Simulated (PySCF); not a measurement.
# Ge4H10O2

The system: Ge4H10O2, a small molecule; neutral, singlet. The structure, one conformer, was relaxed in the gas phase by PBE0-D3(BJ)/def2-SVP. No frequency run checks that it is a minimum.

SMILES: [GeH3][O][GeH]([GeH3])[O][GeH3]

Coordinates in Å:
```
Ge1     0.167    0.729    1.199
Ge2     0.037    2.571   -0.382
O3      1.735   -0.059    0.936
Ge4     2.010   -1.612    0.105
O5     -1.075   -0.508    0.906
Ge6    -2.118   -0.895   -0.482
H7      0.078    1.091    2.692
H8      0.440    2.077   -1.782
H9     -1.382    3.165   -0.449
H10     1.017    3.670    0.064
H11     1.246   -1.617   -1.238
H12     3.526   -1.679   -0.138
H13     1.536   -2.778    0.990
H14    -1.685   -2.268   -1.025
H15    -1.945    0.197   -1.560
H16    -3.568   -0.931    0.030
```

Shieldings: GIAO PBE0/pcSseg-1. Shifts are against computed references at the same level: H TMS (σ 31.27 ppm). Core levels by delta-SCF with SCAN, pcX-2 on the ionised atom and pcseg-1 elsewhere, spin-free X2C; from the vacuum level, for chosen atoms.

Q: Give the shieldings and core levels atom by atom.

A: 
```
      atoms         bonded to  σ (ppm)  δ (ppm)  core level (eV)
        Ge1  1 Ge + 2 O + 1 H   1257.6        -                -
        Ge2        1 Ge + 3 H   1672.2        -                -
         O3              2 Ge    289.5        -        1s 536.62
        Ge4         1 O + 3 H   1419.2        -                -
         O5              2 Ge    287.0        -        1s 536.78
        Ge6         1 O + 3 H   1403.6        -                -
         H7              1 Ge    25.20     6.07                -
  H8 H9 H10              1 Ge    27.62     3.65                -
H11 H12 H13              1 Ge    26.15     5.11                -
H14 H15 H16              1 Ge    26.04     5.22                -
```

Values are those of this one static structure, with the three H of a rotating XH3 group averaged; atoms that internal rotation interchanges would show their mean in an NMR spectrum.

Q: By CAM-B3LYP/def2-SVPD (TDDFT singlets, Tamm-Dancoff triplets, ionisation by delta-SCF), where does absorption start, and what does vertical ionisation take?

A: The lowest singlet lies at 6.31 eV (f 0.016), the strongest of the first 6 at 7.15 eV (f 0.257), the lowest triplet at 5.82 eV; vertical ionisation takes 9.43 eV.

Shieldings and excitations lack spin-orbit coupling, which matters at and next to atoms heavier than Zn.

The 3 runs behind this took 8.8 min in all, one thread each of Arm Neoverse V2 on a shared host, launched as `OMP_NUM_THREADS=1 python cluster_run.py task.json out`.
